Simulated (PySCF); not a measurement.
One formula, C5H9ClSi2, several structures.

PySCF, CAM-B3LYP/def2-SVPD, density fitting, gas phase; each molecule at its own PBE0-D3(BJ)/def2-SVP geometry, one conformer. Singlet excitations by full TDDFT with frozen cores, triplets by Tamm–Dancoff TDDFT and ionisation energies by ΔSCF, from the lowest of the holes tried. 

Torsions of the conformers computed, which needn't be the lowest (atom-mapped SMILES):
- `[Cl:1][CH2:2][SiH:3]1[CH:4]=[CH:5][SiH2:6][CH:7]=[CH:8]1`: Cl1–C2–Si3–C4 60°
- `[CH3:1][C:2]#[C:3][SiH2:4]/[C:5]([Cl:6])=[CH:7]\[SiH3:8]`: C3–Si4–C5–Cl6 179°
- `[SiH3:1][CH2:2][Si:3]1([Cl:4])[CH:5]=[CH:6][CH:7]=[CH:8]1`: Si1–C2–Si3–Cl4 -65°
- `[CH3:1][C:2]#[C:3][SiH2:4]/[C:5]([Cl:6])=[CH:7]/[SiH3:8]`: C3–Si4–C5–Cl6 -179°
- `[CH:1]#[C:2][C@@H:3]1[SiH2:4][CH2:5][Si@@H:6]1[CH2:7][Cl:8]`: C5–Si6–C7–Cl8 65°

The conformers of `C#C[Si@]1(Cl)CCC[SiH2]1` aren't listed.

Reference: `C#C[Si@]1(Cl)CCC[SiH2]1`, with HOMO energy -8.57 eV, LUMO energy 0.19 eV, lowest singlet excitation 5.35 eV, lowest triplet excitation 4.75 eV, mean polarisability 122.6 au and vertical ionisation energy 9.17 eV.

Changes against it:

| molecule | Δ electronic energy (kcal/mol) | Δ HOMO energy (eV) | Δ LUMO energy (eV) | Δ lowest singlet excitation (eV) | Δ lowest triplet excitation (eV) | Δ mean polarisability (au) | Δ vertical ionisation energy (eV) |
| --- | --- | --- | --- | --- | --- | --- | --- |
| [SiH3]C[Si]1(Cl)C=CC=C1 | -16.7 | +0.30 | -1.02 | -1.09 | -2.18 | -3.5 | -0.28 |
| CC#C[SiH2]/C(Cl)=C/[SiH3] | +49.0 | -0.35 | -0.26 | +0.50 | -0.99 | +7.3 | +0.36 |
| C#C[C@@H]1[SiH2]C[Si@@H]1CCl | +41.5 | +0.25 | +0.41 | +0.65 | +0.40 | -1.3 | -0.21 |

Rows whose labels were lost:

| row | Δ electronic energy (kcal/mol) | Δ HOMO energy (eV) | Δ LUMO energy (eV) | Δ lowest singlet excitation (eV) | Δ lowest triplet excitation (eV) | Δ mean polarisability (au) | Δ vertical ionisation energy (eV) |
| --- | --- | --- | --- | --- | --- | --- | --- |
| P | +51.7 | -0.31 | -0.39 | +0.40 | -1.08 | +6.2 | +0.33 |
| Q | +19.5 | -0.49 | -0.23 | +0.26 | -0.77 | -3.0 | +0.53 |

Task: Which row belongs to which of `ClC[SiH]1C=C[SiH2]C=C1` and `CC#C[SiH2]/C(Cl)=C\[SiH3]`?

Result: P = `CC#C[SiH2]/C(Cl)=C\[SiH3]` and Q = `ClC[SiH]1C=C[SiH2]C=C1`. P and Q are told apart most clearly by the electronic energy (+51.7 against +19.5 kcal/mol); P comes close to the labelled row of `CC#C[SiH2]/C(Cl)=C/[SiH3]` in every column.

Task: Which row has the smallest HOMO–LUMO gap and which the largest, and does the HOMO or the LUMO shift more there?

Result: Smallest, counted from the reference: `[SiH3]C[Si]1(Cl)C=CC=C1`, -1.32 eV (HOMO +0.30, LUMO -1.02), the larger shift being that of the LUMO. Largest: Q, +0.26 eV (HOMO -0.49, LUMO -0.23), the larger shift being that of the HOMO.

Time and hardware: 6 timed runs behind this (TDDFT CAM-B3LYP/def2-SVPD; inputs of 17 atoms) took 2.7 to 13 min of wall time each (median 6.1 min), on one thread of Arm Neoverse N1 or Arm Neoverse V2. The hosts were shared with other jobs, which can slow a run.
